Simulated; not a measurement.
Reactions of BFH4N2, SMILES `NB(N)F`.

Gas-phase electronic energies from the program, PBE0-D4/def2-TZVP geometries. CCSD(T)/CBS adds triple-zeta CCSD(T) − MP2 to the extrapolated MP2 energy (def2 sets, frozen cores). This one scheme is used for every species. For Br, Ge, Se outer-core shells are correlated without core-valence functions, which leaves a few kJ/mol of doubt a bond. Scalar relativity is left out up to krypton. One conformer a species, not always the lowest.

Problem. Order these by ΔE at CCSD(T)/CBS, lowest first. (Best estimate.)
A. `NB(N)F` + H₂Se → `NB(F)[SeH]` + NH₃
B. `NB(N)F` + H–F → `NB(F)F` + NH₃
C. `NB(N)F` + `[AlH2][CH2][GeH3]` → `NB(F)[CH2][GeH3]` + `[NH2][AlH2]`
D. `NB(N)F` + `C[S][Zn][Br]` → `CSB(N)F` + `[NH2][Zn][Br]`
E. `NB(N)F` + `O[SiH](F)[SiH2]Br` → `NB(F)Br` + `N[SiH2][SiH](O)F`
F. `NB(N)F` + `C#[C][AlH][OH]` → `NB(O)F` + `C#[C][AlH][NH2]`
G. `NB(N)F` + `CSB(C)C` → `CSB(N)F` + `CB(C)N`
H. `NB(N)F` + CH₃OH → `NB(N)CO` + H–F

Solution. B (-50.3 kJ/mol), C (-18.6 kJ/mol), G (-5.1 kJ/mol), F (+18.6 kJ/mol), A (+35.2 kJ/mol), E (+70.4 kJ/mol), D (+99.9 kJ/mol), H (+131.4 kJ/mol).

Largest T1 diagnostic: 0.014, for `C#[C][AlH][OH]`.

Wall-clock times of runs on species here (2 to 14 atoms): PBE0-D4/def2-TZVP relaxation (22 runs), 0.76 to 84 s each; PBE0-D4/def2-TZVP vibrational analysis (19 runs), 1.2 s to 5.2 min each. They ran on 2 to 4 threads of various AMD EPYC, Arm Neoverse and Intel Xeon processors (where recorded). Some hosts were shared, so the times are rough. The program was a development build.
